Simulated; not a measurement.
Species: Ho V. Configuration: [Xe] 4f9.

Calculated with a radial shooting solver on a logarithmic mesh with Libxc functionals: Dirac Kohn-Sham, LDA (Slater exchange, Perdew-Wang correlation), spin-unpolarised, spherical densities, finite nucleus; open shells are shared between the two j in proportion to 2j + 1; Fermi nuclear charge, rms radius 5.2022 fm.

Energy parts (eV):
total: -343294.96
kinetic: 377579.38
electron-nucleus: -844716.19
Hartree: 130962.19
exchange-correlation: -7120.34

Orbitals (lengths in bohr, moments of r in powers of bohr):
| orbital | occ. | eigenvalue (eV) | <r^4> |
|---|---|---|---|
| 1s1/2 | 2 | -55427.03 | 9.281e-07 |
| 2s1/2 | 2 | -9313.523 | 0.0001445 |
| 2p1/2 | 2 | -8871.268 | 0.00008856 |
| 2p3/2 | 4 | -8015.467 | 0.0001197 |
| 3s1/2 | 2 | -2123.760 | 0.005521 |
| 3p1/2 | 2 | -1929.568 | 0.004964 |
| 3p3/2 | 4 | -1750.931 | 0.006213 |
| 3d3/2 | 4 | -1416.263 | 0.004396 |
| 3d5/2 | 6 | -1377.208 | 0.004711 |
| 4s1/2 | 2 | -463.2732 | 0.1336 |
| 4p1/2 | 2 | -386.0563 | 0.1498 |
| 4p3/2 | 4 | -345.4845 | 0.1876 |
| 4d3/2 | 4 | -217.8623 | 0.2574 |
| 4d5/2 | 6 | -210.4429 | 0.2767 |
| 5s1/2 | 2 | -97.3874 | 4.108 |
| 5p1/2 | 2 | -74.9809 | 6.208 |
| 5p3/2 | 4 | -68.8671 | 7.860 |
| 4f5/2 | 3.85714 | -56.5683 | 1.133 |
| 4f7/2 | 5.14286 | -55.4457 | 1.198 |

The highest occupied level is 4f7/2 at -55.446 eV. The density falls to 0.001 e/bohr^3 at r = 3.00 bohr. The electron density at the nucleus is 8.021e+05 e/bohr^3.

Cost: the run behind this took 0.14 s of wall time on one thread (processor not recorded).
